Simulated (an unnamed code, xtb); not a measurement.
Final energies of [C2H8N]+ (drawn as CC[NH3+]), multiplicity 1 in kcal/mol relative to the start "every atom displaced at random, sigma 0.10 A", each level at its own relaxed geometry (xtb for GFN2-xTB, else the unnamed code in def2-TZVP; correlated levels with the program's default frozen cores; the unnamed code runs restricted). These are local relaxations, not a global search.

MP2 started from a stationary point reached with PBE0-D3(BJ)/def2-TZVP, and so inherits that basin.

The structure taken as zero, at frozen-core MP2/def2-TZVP:

```xyz
11

C      1.1392     0.4883    -0.2532
C      0.1444    -0.6146     0.0211
N     -1.2337    -0.0274     0.2347
H      2.1226     0.0445    -0.4039
H      0.8867     1.0444    -1.1571
H      1.2155     1.1813     0.5858
H      0.3787    -1.1739     0.9254
H      0.0513    -1.3106    -0.8109
H     -1.9332    -0.7511     0.4237
H     -1.2332     0.6233     1.0259
H     -1.5383     0.4958    -0.5916
```
Charge +1, spin multiplicity 1.

```csv
start,ends at MP2 as,GFN2-xTB,PBE0-D3(BJ),MP2
"every atom displaced at random, sigma 0.10 A",same bonds (Cs),0.0,0.0,0.0
positions of C2 and N3 exchanged,C[NH2+]C (C2v),-1.9,4.4,(withheld)
```

Q: Estimate the withheld MP2 energies.

A: 
- positions of C2 and N3 exchanged, MP2: 3.8
